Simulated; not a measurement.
Results of a calculation; reference values are marked as such.
Pa4+, configuration [Hg] 5f1 6p4 6d2 (not the ground configuration).

Level of theory: scalar-relativistic Kohn-Sham, exchange-only r2SCAN, spin-unpolarised, spherical densities, finite nucleus; meta-GGA in the generalised Kohn-Sham scheme; Fermi nuclear charge, rms radius 5.6995 fm (a radial shooting solver on a logarithmic mesh with Libxc functionals).

Energy parts (hartree):
| part | energy |
|---|---|
| total | -27183.9149 |
| kinetic | 31797.1355 |
| electron-nucleus | -68527.4803 |
| Hartree | 10002.2218 |
| exchange | -455.7919 |

Orbitals (lengths in bohr, moments of r in powers of bohr; <r^-3> diverges for s and p1/2; r(90%) holds 90 % of the orbital's charge):
orbital  occ.  eigenvalue (hartree)       <r^4>  <r^-3>   <1/r>  r(90%)
1s          2             -4154.947   2.079e-07       -   120.2  0.0257
2s          2             -776.2870  0.00002861       -   28.35  0.0910
2p          6             -647.8522  0.00002577   45370   23.82  0.0885
3s          2             -196.9752    0.001008       -   10.47   0.221
3p          6             -161.0776    0.001194   10980   9.191   0.231
3d         10             -129.2417   0.0009234    1229   8.528   0.217
4s          2             -51.31954     0.02049       -   4.558   0.466
4p          6             -39.53629     0.02827    2868   4.028   0.505
4d         10             -27.40148     0.03586   292.1   3.636   0.538
4f         14             -14.49478     0.04262   64.65   3.286   0.562
5s          2             -12.54314      0.3823       -   2.033   0.965
5p          6              -8.93196      0.6217   660.3   1.764    1.09
5d         10              -5.01216       1.276   55.34   1.467    1.31
6s          2              -3.10993       8.317       -  0.8916    2.09
6p          4              -2.17434       16.53   122.8  0.7377    2.48
5f          1              -1.47319       8.593   5.959  0.9639    2.12
6d          2              -1.20699       55.04   7.943  0.5478    3.37
7s          0              -1.08307       154.9       -  0.4176    4.33
7p          0              -0.82869       323.8   27.65  0.3396    5.20
6f          0              -0.54526       580.6  0.6583  0.3031    6.08

The highest occupied level is 6d at -32.844 eV. The density falls to 0.001 e/bohr^3 at r = 3.85 bohr. The electron density at the nucleus is 6.295e+06 e/bohr^3 (large components only). Summed over all electrons, <r^2> = 52.34 bohr^2, which gives a Langevin (diamagnetic) susceptibility term of -41.5 x 10^-6 cm^3/mol.

Timing: the calculation behind this needed 0.21 s of wall time on one thread (processor not recorded).
